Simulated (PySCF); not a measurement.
These compounds are isomers of formula C7H9N3.

A. SMILES C#CCn1nnc(C)c1C
B. `Cc1nnncc1C1CC1`
C. `C=C(C)c1ncnc(C)n1`

Spectrum 1. $^{1}$H NMR (300 MHz, computed): δ 9.20 (s, 1H), 7.72 (br s, 1H), 6.20 (br s, 1H), 2.84 (s, 3H), 2.33 (s, 3H). $^{13}$C{$^{1}$H} NMR (computed): δ 183.7 (C), 176.3 (C), 171.4 (CH), 149.8 (C), 134.9 (CH2), 28.9 (CH3), 22.5 (CH3).

Spectrum 2. $^{1}$H NMR (300 MHz, computed): δ 8.33 (s, 1H), 2.99 (s, 3H), 1.73 (m, 1H), 1.34 (m, 2H), 0.90 (m, 2H). $^{13}$C{$^{1}$H} NMR (computed): δ 160.0 (C), 145.7 (CH), 140.3 (C), 23.1 (CH3), 16.2 (CH2), 10.6 (CH).

Spectrum 3. $^{1}$H NMR (300 MHz, computed): δ 5.13 (d, 2H), 2.57 (s, 3H), 2.53 (s, 3H), 1.83 (t, 1H). $^{13}$C{$^{1}$H} NMR (computed): δ 145.3 (C), 135.7 (C), 82.6 (C), 81.4 (CH), 39.4 (CH2), 12.8 (CH3), 10.3 (CH3).

[PySCF 2.14.0 with density-fitted response routines: σ from GIAO-PBE0/pcSseg-1; geometry: GFN2-xTB; equivalent nuclei averaged; no relativistic terms; single conformer; no solvent]

Scale: $^{1}$H, $^{13}$C against TMS (reference shieldings calculated alike). Where no couplings were computed, multiplicities follow the n + 1 count of equivalent neighbours, and m marks all less simple cases (inequivalent or close neighbours, rings, F or P nearby). Shifts are as computed. Against solution values, carbons near 30 ppm lie about +3 ppm off and those near 130 ppm about +5 ppm. Of 1211 compounds with measured shifts, 218 miss one by over three times the rms of a fit or turn the order of signals round; such compounds aren't used in these exercises.

Q: Match each spectrum to its structure.

A: 1–C, 2–B, 3–A.

- Spectrum 1 (C): 7 $^{13}$C signals; δC 149.8 is a fully substituted alkene carbon; δC 134.9 is a terminal =CH2 carbon.
- Spectrum 2 (B): 6 $^{13}$C signals; δC 145.7 is an aromatic CH next to a ring nitrogen; δC 23.1 is a methyl carbon on an aromatic ring.
- Spectrum 3 (A): 7 $^{13}$C signals; δC 82.6 is an alkyne carbon; δC 81.4 is a terminal alkyne carbon.

Run times: 3 timed runs behind this (PBE0/pcSseg-1 NMR shielding; inputs of 19 atoms) needed 32 s to 2 min of wall time each, on one thread (processor not recorded).
